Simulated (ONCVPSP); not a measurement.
## Logarithmic derivatives: hydrogen (H), ONCV

H (Z = 1), optimised norm-conserving Vanderbilt (ONCV), made with ONCVPSP 4.0.1 (PBE, scalar-relativistic). Core none, reference 1s1. Waves: 1s: rc 1.40 bohr, ncon 4, nbas 8, qcut 6.5 1/bohr, 3 projectors, debl 1.8 Ha; p scattering state at 0.3 Ha: rc 1.35 bohr, ncon 4, nbas 9, qcut 6.1 1/bohr, 2 projectors, debl 3.1 Ha. Local part: polynomial inside 1.30 bohr (lpopt 5, dvloc0 0 Ha). Core correction: none.

The phase is arctan(r·R′/R) of the radial function R(r), unwrapped; energies in Ha, scanned from -2 to 5 Ha. A pole is an energy at which the radial function vanishes at the test radius. The pseudo phase is shifted by a multiple of π to meet the all-electron one at the reference energy, and phase errors are pseudo minus all-electron; the curves can meet again beyond the range given. Levels narrower than the energy grid can be missing from the lists of poles.

Question: For each channel, where are the poles, and over which energies does the pseudopotential scatter like the atom?

Answer:

```tsv
channel	radius (bohr)	reference energy (Ha)	poles, all-electron	poles, pseudo	unbroken range about the reference energy with phases within 0.05 rad	phase error 1 Ha above the reference energy (rad)
s	1.42	-0.24	0.88	0.88	the whole range	-0.000
p	1.37	0.30	4.30	4.30	the whole range	+0.000
```

Phases in the p channel:

| E (Ha) | all-electron | pseudo |
| --- | --- | --- |
| -1.98 | 1.089 | 1.089 |
| -1.80 | 1.065 | 1.065 |
| -1.62 | 1.037 | 1.037 |
| -1.44 | 1.005 | 1.005 |
| -1.26 | 0.969 | 0.969 |
| -1.08 | 0.926 | 0.926 |
| -0.90 | 0.877 | 0.877 |
| -0.72 | 0.818 | 0.818 |
| -0.54 | 0.748 | 0.748 |
| -0.36 | 0.663 | 0.663 |
| -0.18 | 0.561 | 0.561 |
| 0.00 | 0.438 | 0.438 |
| 0.18 | 0.291 | 0.291 |
| 0.36 | 0.120 | 0.120 |
| 0.54 | -0.069 | -0.069 |
| 0.72 | -0.265 | -0.265 |
| 0.90 | -0.453 | -0.453 |
| 1.08 | -0.624 | -0.624 |
| 1.26 | -0.771 | -0.771 |
| 1.44 | -0.895 | -0.895 |
| 1.62 | -0.998 | -0.998 |
| 1.80 | -1.083 | -1.083 |
| 1.98 | -1.154 | -1.154 |
| 2.16 | -1.214 | -1.214 |
| 2.34 | -1.266 | -1.266 |
| 2.52 | -1.310 | -1.310 |
| 2.70 | -1.349 | -1.349 |
| 2.88 | -1.383 | -1.383 |
| 3.06 | -1.414 | -1.414 |
| 3.24 | -1.441 | -1.441 |
| 3.42 | -1.467 | -1.467 |
| 3.60 | -1.490 | -1.490 |
| 3.78 | -1.512 | -1.512 |
| 3.96 | -1.533 | -1.533 |
| 4.14 | -1.553 | -1.553 |
| 4.32 | -1.572 | -1.572 |
| 4.50 | -1.591 | -1.591 |
| 4.68 | -1.610 | -1.610 |
| 4.86 | -1.629 | -1.629 |

Time and hardware: the ONCVPSP run behind this needed 2.2 s (wall time) on one thread (processor not recorded).
